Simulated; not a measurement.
The cluster Mo₂C₂. Charge 0, multiplicity 5. Geometry PBE0-D4/def2-TZVP; atoms count from 1.

```xyz
4

Mo    0.7751   -1.3783    0.5386
Mo   -1.0394   -0.5544   -0.4431
C    -0.3110    1.3609   -0.3101
C     0.5754    0.5718    0.2145
```

In the def2 sets Mo takes a core potential; there is no spin–orbit coupling. At PBE0-D4/def2-TZVP a broken-symmetry singlet of charge 0 lies 0.40 eV below the quintet, each at its own geometry. The structure comes from a short search, and lower isomers may exist.

**Question.** Estimate the Mulliken populations from the PBE0/def2-TZVP orbitals of the program.

**Answer.** 
```
atom  charge (e)  spin (α − β)  d electrons
 Mo1        0.33          2.16         4.85
 Mo2        0.43          1.86         4.63
  C3       -0.47          0.08            –
  C4       -0.30         -0.10            –
```
Mulliken values depend strongly on the basis.

**Question.** Where does the spin sit?

**Answer.** Summed by element: Mo 4.02, C -0.02, of 4 unpaired in all. Largest on single atoms: Mo1 2.16, Mo2 1.86, C4 -0.10.

**Question.** And the Mayer bond orders between heavy atoms (over 0.3)?

**Answer.** Mo1–Mo2 2.63 (2.22 Å); Mo1–C4 1.11 (1.99 Å); Mo2–C3 1.07 (2.05 Å); Mo2–C4 0.59 (2.08 Å); C3–C4 1.88 (1.30 Å).
